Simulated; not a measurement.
Reactions of `SS[SiH2]Cl`.

Calculated with an electronic-structure code (gas phase, PBE0-D4/def2-TZVP geometries, no zero-point term in ΔE). CCSD(T)/CBS is the MP2 limit (def2-TZVPP, def2-QZVPP) plus CCSD(T) − MP2 in def2-TZVPP, frozen cores. This one scheme is used for every species, atoms too. DFT in def2-TZVPP. No spin–orbit coupling; open shells (•) take unrestricted orbitals. Spin–orbit coupling would lower the free atoms: a little for Cl, S, Si. Each species was taken in one conformer, which may not be the lowest.

```tsv
reaction	ωB97X-V (kJ/mol)	PBE-D4 (kJ/mol)	B2PLYP (kJ/mol)
`SS[SiH2]Cl` + `CCF` → `FCC[SiH2]Cl` + `SS`	62	69	66
`SS[SiH2]Cl` + `C=C[SiH](O)O` → `O[SiH](O)/C=C\[SiH2]Cl` + `SS`	57	60	61
`SS[SiH2]Cl` + `C=CCN` → `C=CCN[SiH2]Cl` + `SS`	-15	-5	-14
`SS[SiH2]Cl` + `N[SiH](O)O` → `O[SiH](O)N[SiH2]Cl` + `SS`	-13	-2	-11
`SS[SiH2]Cl` + H–F → `F[SiH2]SS` + HCl	-38	-30	-41
`SS[SiH2]Cl` + NH₃ → `N[SiH2]SS` + HCl	40	43	40
`SS[SiH2]Cl` + `[NH2][AlH2]` → `[AlH2][NH][SiH2]Cl` + `SS`	-9	3	-10
`SS[SiH2]Cl` + H₂ → `[SiH3]SS` + HCl	78	82	76
`SS[SiH2]Cl` + CH₄ → `C[SiH2]SS` + HCl	99	98	102
`SS[SiH2]Cl` → Cl• + 3 H• + 2 S• + Si•	2044	2045	1968
```

(1) Give the CCSD(T)/CBS values in the same order. (Best estimate.)

Largest T1 diagnostic: 0.012, for `F[SiH2]SS`.

## Answers

(1) Computed: 66, 61, -11, -10, -34, 41, -7, 81, 100, 2025 kJ/mol.

Wall times of runs on species here (2 to 14 atoms): PBE-D4/def2-TZVPP single point (21 runs), 0.1 to 23 s each on 2 to 4 threads, plus one NVIDIA H100 GPU for 3 of the runs; PBE0-D4/def2-TZVP vibrational analysis (17 runs), 0.15 s to 3.6 min each on 2 to 4 threads. They ran on various AMD EPYC, Arm Neoverse and Intel Xeon processors (where recorded). Some hosts and some GPUs were shared, so the times are rough. The program was a development build.
